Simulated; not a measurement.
Problem. These are the eigenvalues of the occupied orbitals of an atom or ion with whole-number occupations (hartree). All-electron calculation, Dirac Kohn-Sham, BLYP, spin-unpolarised, spherical densities, finite nucleus; Fermi nuclear charge, rms radius of each element as measured or else 0.836 A^(1/3) + 0.57 fm. Program: a radial shooting solver on a logarithmic mesh with Libxc functionals.

orbital  eigenvalue
1s1/2     -5357.115
2s1/2     -1037.876
2p1/2     -1005.832
2p3/2     -779.4684
3s1/2     -269.4308
3p1/2     -254.3665
3p3/2     -200.9513
3d3/2     -177.2215
3d5/2     -167.0390
4s1/2     -72.10615
4p1/2     -65.03925
4p3/2     -50.47429
4d3/2     -39.31903
4d5/2     -36.74852
4f5/2     -22.04575
4f7/2     -21.32742
5s1/2     -16.56758
5p1/2     -13.62039
5p3/2      -9.81173
5d3/2      -5.49841
5d5/2      -4.93740
6s1/2      -2.24093
6p1/2      -1.36476
6p3/2      -0.79726
5f5/2      -0.22475
7s1/2      -0.15339
5f7/2      -0.14632
6d3/2      -0.02521

Which element is it, and in what charge state? The configuration may be excited. Open shells, if any, fill j = l - 1/2 first.

Solution. Z = 101, mendelevium, charge 0: Md in [Rn] 5f13 7s1 6d1. The list shows which subshells hold electrons but not how many an open one holds; the 1s level, -5357.1 hartree, gives Z - s = 103.5 by -(Z - s)^2/2, which with screening and relativity narrows Z to a few neighbours, and the depths of the outer levels then fix element, charge and occupations together.

The run behind this needed 0.25 s on one thread (processor not recorded).
